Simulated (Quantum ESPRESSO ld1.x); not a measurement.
The numbers below are computed, except where a source is named.
Fm79+, 21 electrons, occupied as [Ar] 3d3. Code: ld1.x of Quantum ESPRESSO 7.5. Model: Dirac Kohn-Sham, PBEsol, spin-unpolarised, spherical densities, point nucleus; open shells are shared between the two j in proportion to 2j + 1.

Normalised radial functions P(r) = r R(r) (large component), r in bohr:

```
   r/bohr * 3d3/2, o 3d5/2, + 4p3/2 (the largest magnitude, 3.06, reaches the edge; | marks zero, & curves that meet)
0.0007136                             &
   0.0009                             &
 0.001135                             &
 0.001443                             &
  0.00182                             &
 0.002295                             &
 0.002917                             &+
 0.003679                             &+
 0.004639                             &+
 0.005851                             & +
 0.007438                             &  +
  0.00938                             o*  +
  0.01183                             |&   +
  0.01492                             |o*    +
  0.01896                             | o*     +
  0.02392                             |   o*    +
  0.03016                             |      o* +
  0.03804                             |       + o *
  0.04836                             |   +          o*
  0.06098                          +  |                   o*
  0.07691                   +         |                        o*
  0.09777               +             |                          &
   0.1233                   +         |                        &
   0.1555                             +                  &
   0.1961                             |          *o +
   0.2493                             |    &               +
   0.3144                             |*o               +
   0.3965                             &        +
      0.5                             &  +
   0.6356                             &
   0.8016                             &
```

3d3/2: eigenvalue -10785.1 eV, 0 radial nodes, <r> = 0.113 bohr, 90 % of the charge inside 0.173 bohr. 3d5/2: eigenvalue -10470.8 eV, 0 radial nodes, <r> = 0.118 bohr, 90 % of the charge inside 0.179 bohr. 4p3/2 (empty): eigenvalue -6037.7 eV, 2 radial nodes at r = 0.0555, 0.154 bohr, <r> = 0.255 bohr, 90 % of the charge inside 0.364 bohr.

Cost: the run behind this took 0.63 s (wall time) on one thread (processor not recorded).
